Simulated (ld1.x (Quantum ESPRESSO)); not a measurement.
## Building the ultrasoft potential for U (Z = 92) (Wu–Cohen, scalar-relativistic).

ld1.x (Quantum ESPRESSO) 7.5 input, shortened:

```
&input
   title='U', zed=92., rel=1, dft='WC', iswitch=3,
   config='[Rn] 5f3 6d1 7s1.75 7p0.25'
 /
 &inputp
   pseudotype=3, tm=.true., lloc=-1, rcloc=1.95,
   nlcc=.true., new_core_ps=.true., rcore=0.80,
   which_augfun='PSQ', rmatch_augfun_nc=.true.
 /
8
6S  1  0   2.00   0.00  2.30  2.55  0.0
7S  2  0   1.75   0.00  2.30  2.55  0.0
6P  2  1   6.00   0.00  2.65  3.55  0.0
7P  3  1   0.25   0.00  2.65  3.55  0.0
6D  3  2   1.00   0.00  1.95  2.60  0.0
6D  3  2   0.00   0.25  1.95  2.60  0.0
5F  4  3   3.00   0.00  1.10  1.25  0.0
5F  4  3   0.00   0.50  1.10  1.25  0.0
 &test
   configts(1)='5f3 6s2 6p6 6d1 7s1.75 7p0.25'
 /
```

Poles of the logarithmic derivatives, all-electron (AE) and pseudo (PS). s: poles at 0.7 (AE) and 0.7 (PS) Ry. p: poles at -1.7, 1.7 (AE) and -1.7, -1.0, 1.0 (PS) Ry. d: poles at 0.2, 3.5 (AE) and 0.2, 3.4 (PS) Ry. f: poles at -0.2, 2.2 (AE) and -0.2, 2.2 (PS) Ry. Test radius 3.85 bohr.

* Configuration tests: test run stopped at test 5 of 7 (negative rho), 2 before it not solved; not counted: 5f3 6s2 6p6 6d1 7s0 7p0 (solver errors, printed error -1000 eV); 5f3 6s2 6p6 6d1 7s0 7p1 (solver errors, printed error -1057 eV)
* Lowest eigenvalue of the overlap operator: -0.47 (p channel); it is negative, so in a basis up to 400 Ry S is not positive definite and the file is unfit for use
* Density cutoff estimated by the generator: 460 Ry

The ghost test of this file was not conclusive. Its overlap operator is not positive definite in a basis up to 400 Ry (lowest eigenvalue p -0.47), so the file is unfit for use: the generalised eigenproblem breaks down once the basis is large enough, and its test numbers describe a broken file.

The run behind this took 11 s of wall time on one thread (processor not recorded).
